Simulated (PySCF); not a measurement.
**Excitation energies in several basis sets**

Compound: C₂H₅GeN.
SMILES: `[CH3][GeH2][C]#N`

TDDFT with PBE0 (PySCF), vertical singlets, core orbitals frozen in the response, spherical d and f functions. Geometry: PBE0-D3(BJ)/def2-SVP; no solvent, vibrations or thermal averaging. The PBE0/6-31G* calculation is non-relativistic and has no spin–orbit coupling, an omission that weighs most on germanium.

Question: How do the low singlets change with the basis? Take 6-31G*, def2-SVP, def2-SVPD, aug-cc-pVDZ, def2-TZVP and def2-TZVPD.

Answer: 

```json
{"basis": "6-31G*", "functions": "84", "diffuse": "no", "S1 (eV)": "7.21", "S2 (eV)": "7.57", "S3 (eV)": "7.59", "S4 (eV)": "8.18", "S5 (eV)": "8.38", "LUMO (eV)": "0.08", "α (au)": "47.5"}
{"basis": "def2-SVP", "functions": "99", "diffuse": "no", "S1 (eV)": "7.22", "S2 (eV)": "7.57", "S3 (eV)": "7.57", "S4 (eV)": "8.17", "S5 (eV)": "8.28", "LUMO (eV)": "-0.03", "α (au)": "49.7"}
{"basis": "def2-SVPD", "functions": "138", "diffuse": "yes", "S1 (eV)": "7.15", "S2 (eV)": "7.45", "S3 (eV)": "7.46", "S4 (eV)": "8.10", "S5 (eV)": "8.20", "LUMO (eV)": "-0.39", "α (au)": "57.7"}
{"basis": "aug-cc-pVDZ", "functions": "150", "diffuse": "yes", "S1 (eV)": "7.11", "S2 (eV)": "7.39", "S3 (eV)": "7.42", "S4 (eV)": "8.00", "S5 (eV)": "8.06", "LUMO (eV)": "-0.60", "α (au)": "58.9"}
{"basis": "def2-TZVP", "functions": "171", "diffuse": "no", "S1 (eV)": "7.13", "S2 (eV)": "7.44", "S3 (eV)": "7.44", "S4 (eV)": "8.10", "S5 (eV)": "8.20", "LUMO (eV)": "-0.27", "α (au)": "56.1"}
{"basis": "def2-TZVPD", "functions": "210", "diffuse": "yes", "S1 (eV)": "7.10", "S2 (eV)": "7.39", "S3 (eV)": "7.40", "S4 (eV)": "8.04", "S5 (eV)": "8.14", "LUMO (eV)": "-0.48", "α (au)": "58.8"}
```

States are compared by their number. Against the largest diffuse basis here (def2-TZVPD, itself not a converged limit), sets without diffuse functions differ by up to 0.12 eV in S1 and 0.23 eV in S5; the smaller diffuse sets differ by up to 0.05 and 0.08 eV. State by state, the largest deviation of a set without diffuse functions is S1 0.12, S2 0.19, S3 0.19, S4 0.14, S5 0.23 eV. The same number needn't mean the same state in each row. Against def2-TZVPD the polarisability deviates by -19% in 6-31G*, -16% in def2-SVP, -2% in def2-SVPD, 0% in aug-cc-pVDZ, -5% in def2-TZVP.

Wall times with 9 atoms in the input: TDDFT PBE0/6-31G*, 6.9 s; TDDFT PBE0/def2-SVP, 8.4 s; TDDFT PBE0/aug-cc-pVDZ, 17 s; TDDFT PBE0/def2-TZVP, 19 s; TDDFT PBE0/def2-TZVPD, 27 s; TDDFT PBE0/def2-SVPD, 65 s. They ran on one thread of Arm Neoverse V1. Each time covers all that its run computed. The hosts were shared, so the times are rough.
